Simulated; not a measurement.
C3H9As, charge +1, doublet, geometry from GFN2-xTB (a state made from the parent by changing its charge; the spin is typed, not shown lowest); BLYP/STO-3G.

The input:
Input:
```yaml
crystal:
  periodic: [false, false, false]
  atoms:
    - {symbol: C, position_ang: [-0.37747821, 1.81482726, -0.15372646]}
    - {symbol: As, position_ang: [-0.05226054, -0.05411573, 0.33937360]}
    - {symbol: C, position_ang: [1.78721248, -0.48046998, -0.18638596]}
    - {symbol: C, position_ang: [-1.24021117, -1.15881631, -0.76075002]}
    - {symbol: H, position_ang: [-0.18244450, 1.90767660, -1.22543407]}
    - {symbol: H, position_ang: [0.28877282, 2.47820117, 0.39624212]}
    - {symbol: H, position_ang: [-1.41002249, 2.09190232, 0.05472927]}
    - {symbol: H, position_ang: [1.86953803, -0.29770573, -1.26111200]}
    - {symbol: H, position_ang: [2.01391013, -1.52495551, 0.02356399]}
    - {symbol: H, position_ang: [2.49468098, 0.15316669, 0.34687288]}
    - {symbol: H, position_ang: [-1.02591539, -0.92532171, -1.80706447]}
    - {symbol: H, position_ang: [-1.05748557, -2.21693148, -0.57805978]}
    - {symbol: H, position_ang: [-2.28357480, -0.93345919, -0.54389215]}
basis:
  gaussian:
    orbitals: STO-3G
hamiltonian:
  xc: blyp
total_charge: 1
magnetization: {spin_polarized: true, initial_magnetization: 1}
```

What the program printed (banner, timings and long lists left out):

```
Functional definition: BLYP
510 factors; integrals over basis functions are off by at most 3.2e-5 eV
mean field evaluation 1: about -63359.8503 eV, gradient 1.7e1 eV
mean field evaluation 2: about -63358.2236 eV, gradient 2.3e1 eV
mean field evaluation 4: about -63361.8939 eV, gradient 1.9e-1 eV
mean field evaluation 8: about -63361.7804 eV, gradient 3.2e-3 eV
mean field -63361.78042154 eV, -2328.5024823344 hartree, gradient 7.8e-6 eV, S^2 0.750539; 0 other end points of the search recorded, 0 dependent functions left out
reference -63361.78072317 eV, -2328.5024934191 hartree; 30, 29 occupied and 12, 13 virtual orbitals, 510 factors
Total energy: -63361.78072317 eV, -2328.5024934191 hartree
```
